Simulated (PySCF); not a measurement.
Species: C7H10GaNS.
Bonds: C1–C2, C2–S3 (double), C2–C4, C4–C5 (aromatic), C5–C6 (aromatic), C6–N7 (aromatic), N7–Ga8, N7–C9 (aromatic), C9–C10 (aromatic), C4–C10 (aromatic). Hydrogens: H11, H12, H13 on C1; H14 on C5; H15 on C6; H16, H17, H18 on Ga8; H19 on C9; H20 on C10.

Level: PBE0/pcSseg-1 in PySCF, non-relativistic, on one gas-phase PBE0-D3(BJ)/def2-SVP geometry that isn't relaxed in the solvent. The solvent is an IEF-PCM continuum (cavity from Bondi-type radii × 1.2). Specific hydrogen bonds and non-electrostatic terms are outside this model. Spin–orbit coupling is left out although an atom past zinc is present.

Gas phase at PBE0/pcSseg-1: HOMO -7.26 eV, LUMO -3.70 eV, dipole 5.94 D.

Question: What does the continuum do to the energy, the frontier levels and the dipole at PBE0/pcSseg-1 in chloroform and tetrahydrofuran?

Answer: 
| solvent | ε | E(solvent) − E(gas) (kcal/mol) | polarisation term (kcal/mol) | distortion of the solute (kcal/mol) | HOMO (eV) | LUMO (eV) | dipole (D) |
| --- | --- | --- | --- | --- | --- | --- | --- |
| chloroform | 4.711 | -7.04 | -8.05 | 1.01 | -6.98 | -3.36 | 6.82 |
| tetrahydrofuran | 7.426 | -8.05 | -9.38 | 1.33 | -6.96 | -3.33 | 6.93 |

The first energy column is the sum of the next two and covers electrostatics alone. From chloroform to tetrahydrofuran the lowering changes by a factor 1.14, Onsager's factor (ε − 1)/(2ε + 1) by 1.14 and ε itself by 1.6.

Question: Which radius a makes the point-dipole formula ΔE = −[(ε − 1)/(2ε + 1)]·μ²/a³ give the value in tetrahydrofuran, with the gas-phase dipole?

Answer: μ = 2.336 au and |ΔE| = 0.01283 Eh give a = 2.95 Å; the farthest nucleus lies 4.46 Å from the centroid of the nuclei, so such a sphere wouldn't even hold the nuclei. The formula assumes a rigid point dipole at the centre of a sphere.

Question: Which Hirshfeld charges (PBE0/pcSseg-1) respond most in chloroform (means over atoms taken as equivalent)?

Answer: 
| atoms | environment | gas (e) | solvent (e) | change |
| --- | --- | --- | --- | --- |
| S3 | thiocarbonyl sulfur | -0.059 | -0.090 | -0.031 |
| H16/H17/H18 | hydrogen on gallium | -0.169 | -0.180 | -0.011 |
| C2 | thiocarbonyl carbon | +0.053 | +0.061 | +0.008 |
| H14/H20 | aromatic hydrogen | +0.056 | +0.063 | +0.007 |
| C5/C10 | aromatic CH carbon | -0.033 | -0.027 | +0.006 |
| N7 | nitrogen bonded to 2 C and Ga | -0.053 | -0.059 | -0.006 |
| H11/H12/H13 | methyl hydrogen | +0.055 | +0.061 | +0.006 |
| H15/H19 | aromatic hydrogen | +0.071 | +0.076 | +0.005 |
| C4 | substituted aromatic carbon | +0.013 | +0.018 | +0.005 |
| C1 | methyl carbon | -0.116 | -0.112 | +0.004 |
| C6/C9 | aromatic CH next to a ring nitrogen | +0.051 | +0.052 | +0.001 |
| Ga8 | gallium bonded to N and 3 H | +0.213 | +0.213 | 0.000 |

Question: Which Mayer bond orders change most in chloroform?

Answer: 
```
   bond  length (Å)    gas  solvent  change
 N7–Ga8       2.127  0.227    0.264  +0.037
  C2–S3       1.631  1.908    1.872  -0.036
  C6–N7       1.334  1.343    1.325  -0.018
Ga8–H18       1.584  0.938    0.921  -0.017
  N7–C9       1.339  1.312    1.299  -0.013
 C9–C10       1.385  1.440    1.451  +0.011
  C1–C2       1.497  1.072    1.083  +0.011
Ga8–H16       1.584  0.923    0.913  -0.010
```

Conformer computed: `[CH3:1][C:2](=[S:3])[c:4]1[cH:5][cH:6][n+:7]([GaH3-:8])[cH:9][cH:10]1`: C1–C2–C4–C5 2°.

Cost: 3 timed runs behind this (PBE0/pcSseg-1 NMR shielding; inputs of 20 atoms) took 67 to 79 s of wall time each, on one thread of Arm Neoverse V2. The hosts were shared, so the times are rough.
